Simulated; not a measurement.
Reactions of CH$_{5}$NZn (`N[CH2][ZnH]`).

Calculated with an electronic-structure code (gas phase, PBE0-D4/def2-TZVP geometries, no zero-point term in ΔE). CBS: MP2 limit from def2 TZ/QZ plus the TZ coupled-cluster correction, frozen cores. This one scheme is used for every species. Triplets are unrestricted, without spin–orbit coupling. Scalar relativity is left out up to krypton. Each species was taken in one conformer, which may not be the lowest.

Problem. Order these by ΔE at CCSD(T)/CBS, lowest first. (Best estimate.)
A. `N[CH2][ZnH]` → `C[NH][ZnH]`
B. `N[CH2][ZnH]` + `C[SiH2]O` → `C[SiH2][O][ZnH]` + CH₃NH₂
C. `N[CH2][ZnH]` + `FCOCS` → `FC[O][ZnH]` + `NCCS`
D. `N[CH2][ZnH]` + `FB1CO1` → `N[CH2][Zn][F]` + `B1CO1`
E. `N[CH2][ZnH]` + H₂ → `[CH3][ZnH]` + NH₃
F. `N[CH2][ZnH]` → `[CH2]` (triplet) + `[NH2][ZnH]`

Solution. C (-158.1 kJ/mol), E (-127.1 kJ/mol), B (-115.5 kJ/mol), A (-50.4 kJ/mol), D (+20.3 kJ/mol), F (+335.2 kJ/mol).

Largest T1 diagnostic: 0.016, for `B1CO1`.

Wall-clock times of runs on species here: PBE0-D4/def2-TZVP vibrational analysis (14 runs), 0.15 s to 2.5 min each. They ran on 2 to 4 threads of various AMD EPYC, Arm Neoverse and Intel Xeon processors (where recorded), plus one NVIDIA H100 GPU for one of the runs. Some shared hosts and GPUs; development build.
